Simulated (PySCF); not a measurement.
C$_{3}$F$_{3}$ (SMILES [C]#CC(F)(F)F), doublet, at a GFN2-xTB geometry.

PySCF was given this input:
```python
from pyscf import gto, scf, dft

mol = gto.M(
    atom='''
C     2.40424185    0.02022529    0.08481996
C     1.21200987    0.01019583    0.04275885
C    -0.26204028   -0.00220437   -0.00924460
F    -0.70984126   -0.97704858   -0.80217770
F    -0.78714150   -0.19345774    1.20206903
F    -0.73915819    1.15169515   -0.47878081
''',
    basis='6-31g',
    spin=1,
    verbose=4,
)

mf = dft.UKS(mol)
mf.xc = 'blyp'
mf.kernel()
```

Problem. Predict the number of basis functions from BLYP/6-31G (PySCF).

Solution. 54

Problem. What is the computed <S^2> (BLYP/6-31G)?

Solution. 0.766

Problem. Predict the total energy from BLYP/6-31G.

Solution. -413.479659 Ha

Problem. What nuclear repulsion energy does BLYP/6-31G give?

Solution. 222.2569 Eh

Problem. Predict the Mulliken (on the basis functions themselves) charges in atom order from BLYP/6-31G.

Solution. C1 -0.23, C2 0.23, C3 0.63, F4 -0.21, F5 -0.21, F6 -0.21

Problem. Give the dipole moment at the level BLYP/6-31G.

Solution. 1.41 D

These values belong to the state on which the SCF converged, which isn't shown to be the lowest.
